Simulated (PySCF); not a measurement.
The aim was a calculation of ClFSn, singlet, geometry from GFN2-xTB (such geometries of metal compounds can be far from the true shape) (core potentials on Sn) with M062X/def2-SVP, TDA (PySCF).

PySCF was given this input:
```python
from pyscf import gto, scf, dft, tdscf

mol = gto.Mole()
mol.atom = '''
    Sn    0.175597    0.133943    0.498791
    F     1.018492    1.490590   -0.831343
    Cl   -1.055664   -1.183087   -1.026909
'''
mol.basis = 'def2-svp'
mol.ecp = {'Sn': 'def2-svp'}
mol.charge = 0
mol.spin = 0
mol.verbose = 4
mol.build()

mf = dft.RKS(mol)
mf.xc = 'm062x'
mf.kernel()
td = mf.TDDFT_TDA()
td.nstates = 5
td.kernel()
td.analyze(verbose=3)
```

The log (banner, timings and long lists left out):

```
    Y. Zhao and D. G. Truhlar,  Theor. Chem. Acc. 120, 215 (2008)
radial grids:
    Treutler-Ahlrichs [JCP 102, 346 (1995); DOI:10.1063/1.469408] (M4) radial grids

becke partition: Becke, JCP 88, 2547 (1988); DOI:10.1063/1.454033
pruning grids: <function nwchem_prune>
grids dens level: 3
symmetrized grids: False
atomic radii adjust function: <function treutler_atomic_radii_adjust>
small_rho_cutoff = 0
Set gradient conv threshold to 3.16228e-05
Initial guess from minao.
tot grids = 55104
init E= -751.156114485917
  HOMO = -0.756499403249279  LUMO = -0.67170982022926  gap/eV = 2.30724
cycle= 1 E= -772.973966082962  delta_E= -21.8  |g|=  2.2  |ddm|= 6.59
  HOMO = -0.106184311514006  LUMO = 0.0599293603456766  gap/eV = 4.52018
cycle= 2 E= -773.447900623798  delta_E= -0.474  |g|= 1.68  |ddm|= 5.18
  HOMO = -0.309494315276913  LUMO = -0.0676559428735501  gap/eV = 6.58076
cycle= 3 E= -774.078575365727  delta_E= -0.631  |g|= 0.192  |ddm|= 2.18
  HOMO = -0.336581309695031  LUMO = -0.0842726279901456  gap/eV = 6.86567
cycle= 4 E= -774.080084049743  delta_E= -0.00151  |g|=  0.2  |ddm|= 0.337
  HOMO = -0.342499671033116  LUMO = -0.0802210990206902  gap/eV = 7.13696
cycle= 5 E= -774.087167500493  delta_E= -0.00708  |g|= 0.02  |ddm|= 0.143
  HOMO = -0.340370712215088  LUMO = -0.0790271002630263  gap/eV = 7.11152
cycle= 6 E= -774.087281761279  delta_E= -0.000114  |g|= 0.00518  |ddm|= 0.0308
  HOMO = -0.340582336180134  LUMO = -0.0788555139997484  gap/eV = 7.12195
cycle= 7 E= -774.087294595086  delta_E= -1.28e-05  |g|= 0.00164  |ddm|= 0.01
  HOMO = -0.340537987308702  LUMO = -0.0789922375023338  gap/eV = 7.11702
cycle= 8 E= -774.087296070885  delta_E= -1.48e-06  |g|= 0.000301  |ddm|= 0.0037
  HOMO = -0.34055185555589  LUMO = -0.0790169138219738  gap/eV = 7.11673
cycle= 9 E= -774.087296145356  delta_E= -7.45e-08  |g|= 0.000101  |ddm|= 0.000816
  HOMO = -0.34054051202875  LUMO = -0.0790065469269834  gap/eV = 7.11670
cycle= 10 E= -774.08729615136  delta_E= -6e-09  |g|= 1.36e-05  |ddm|= 0.000238
  HOMO = -0.3405410500339  LUMO = -0.0790070248778107  gap/eV = 7.11670
cycle= 11 E= -774.087296151518  delta_E= -1.58e-10  |g|= 3e-06  |ddm|= 4.18e-05
  HOMO = -0.340541115253311  LUMO = -0.0790069835672114  gap/eV = 7.11671
Extra cycle  E= -774.087296151523  delta_E= -5e-12  |g|= 1.83e-06  |ddm|= 7.26e-06
converged SCF energy = -774.087296151523
Traceback (most recent call last):
  File "input.py", line 19, in <module>
  File "site-packages/pyscf/scf/hf.py", line 1813, in __getattr__
AttributeError: 'RKS' object has no attribute 'TDDFT_TDA'
```

### Question
What went wrong, and how is it mended?

### Answer
The class name is misspelt. The run stops with an error: `AttributeError: 'RKS' object has no attribute 'TDDFT_TDA'`. Mend: TDA.
```diff
 mf.kernel()
-td = mf.TDDFT_TDA()
+td = mf.TDA()
 td.nstates = 5
```
The mended run converges to -774.08730 Eh.
